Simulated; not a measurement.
Species: U I. Configuration: [Rn] 5f3 6d1 7s2.

Method: scalar-relativistic Kohn-Sham, Slater X-alpha with alpha = 0.667, spin-polarised, spherical densities, finite nucleus; open shells are filled with parallel spins first (spin-orbit coupling, left out, can overturn this in heavy ions); Fermi nuclear charge, rms radius 5.8571 fm; computed with a radial shooting solver on a logarithmic mesh with Libxc functionals.

Energy parts (hartree):
total: -27938.0438
kinetic: 32807.7470
electron-nucleus: -70703.1157
Hartree: 10405.6225
exchange: -448.2976

Orbitals (lengths in bohr, moments of r in powers of bohr; r(90%) holds 90 % of the orbital's charge):
| orbital | occ. | eigenvalue (hartree) | <r^4> | r(90%) |
|---|---|---|---|---|
| 1s down | 1 | -4256.729 | 1.965e-07 | 0.0253 |
| 1s up | 1 | -4256.728 | 1.965e-07 | 0.0253 |
| 2s up | 1 | -795.9992 | 0.00002690 | 0.0896 |
| 2s down | 1 | -795.9985 | 0.00002690 | 0.0896 |
| 2p up | 3 | -662.1186 | 0.00002443 | 0.0874 |
| 2p down | 3 | -662.1180 | 0.00002443 | 0.0874 |
| 3s up | 1 | -200.9318 | 0.0009494 | 0.217 |
| 3s down | 1 | -200.9224 | 0.0009493 | 0.217 |
| 3p up | 3 | -163.7448 | 0.001130 | 0.228 |
| 3p down | 3 | -163.7351 | 0.001130 | 0.228 |
| 3d up | 5 | -131.2953 | 0.0008718 | 0.214 |
| 3d down | 5 | -131.2875 | 0.0008718 | 0.214 |
| 4s up | 1 | -51.11929 | 0.01922 | 0.458 |
| 4s down | 1 | -51.11192 | 0.01922 | 0.458 |
| 4p up | 3 | -38.96143 | 0.02668 | 0.498 |
| 4p down | 3 | -38.95458 | 0.02667 | 0.498 |
| 4d up | 5 | -26.67815 | 0.03356 | 0.530 |
| 4d down | 5 | -26.67062 | 0.03354 | 0.530 |
| 4f up | 7 | -13.64968 | 0.03883 | 0.550 |
| 4f down | 7 | -13.63916 | 0.03874 | 0.550 |
| 5s up | 1 | -11.34498 | 0.3478 | 0.942 |
| 5s down | 1 | -11.30839 | 0.3459 | 0.941 |
| 5p up | 3 | -7.57854 | 0.5756 | 1.07 |
| 5p down | 3 | -7.53100 | 0.5714 | 1.07 |
| 5d up | 5 | -3.61104 | 1.198 | 1.29 |
| 5d down | 5 | -3.55089 | 1.187 | 1.29 |
| 6s up | 1 | -1.74866 | 8.394 | 2.09 |
| 6s down | 1 | -1.67353 | 8.475 | 2.09 |
| 6p up | 3 | -0.84419 | 21.02 | 2.63 |
| 6p down | 3 | -0.77522 | 21.72 | 2.65 |
| 7s up | 1 | -0.14364 | 530.0 | 5.91 |
| 7s down | 1 | -0.11173 | 723.7 | 6.40 |
| 5f up | 3 | -0.11153 | 21.54 | 2.47 |
| 6d up | 1 | -0.07438 | 330.1 | 5.17 |
| 5f down | 0 | -0.04102 | 32.60 | 2.58 |
| 6d down | 0 | -0.03136 | 777.4 | 6.27 |

The highest occupied level is 6d up at -2.024 eV. The electron density at the nucleus is 6.736e+06 e/bohr^3 (large components only). Spin moment in Bohr magnetons: 4.

The calculation behind this took 0.43 s of wall time on one thread (processor not recorded).
